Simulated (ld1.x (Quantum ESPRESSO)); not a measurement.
**manganese: PAW pseudisation with LDA (PZ), fully relativistic reference atom.**

manganese (Mn), PAW, made with ld1.x (Quantum ESPRESSO) 7.5 (LDA (PZ), fully relativistic). Core [Ar], reference 3d5 4s1.5 4p0 (charge +0.5). Waves: 4s (bound): rcut 1.70, rcutus 1.95 bohr; 4s channel at 1.2 Ry: rcut 1.70, rcutus 1.95 bohr; 4p (bound, empty): rcut 3.30, rcutus 3.70 bohr; 4p channel at 1.95 Ry: rcut 3.30, rcutus 3.70 bohr; 3d (bound): rcut 1.10, rcutus 1.35 bohr; 3d channel at 2.45 Ry: rcut 1.10, rcutus 1.35 bohr. Local part: all-electron potential smoothed inside 3.50 bohr (lloc = -2). Core correction: a·sin(br)/r model core inside 0.95 bohr. Augmentation charge: PSQ, inside the norm-conserving radii.

Open shells are filled in proportion to 2j + 1 (rel_dist='average').

All-electron outer shells of the reference configuration (LDA (PZ), scalar-relativistic, ld1.x):

```csv
shell,level (eV),outermost node (bohr),outermost maximum (bohr)
3p,-58.45,0.31,0.75
3d,-10.93,–,0.75
4s,-8.62,1.05,2.41
4p,-4.29,1.15,3.10
```

(1) Is a potential produced?

Answers

(1) No. ld1.x (Quantum ESPRESSO) 7.5 stopped with "run_pseudo: Errors in PS-KS equation": the pseudo-atom solver did not find the valence states with the expected number of nodes, which is the usual sign of a ghost state. Before that it printed "Warning: n=1, l=0 expected 0 nodes, found 1".

Run time: the calculation behind this lasted 0.98 s of wall time on one thread (processor not recorded).
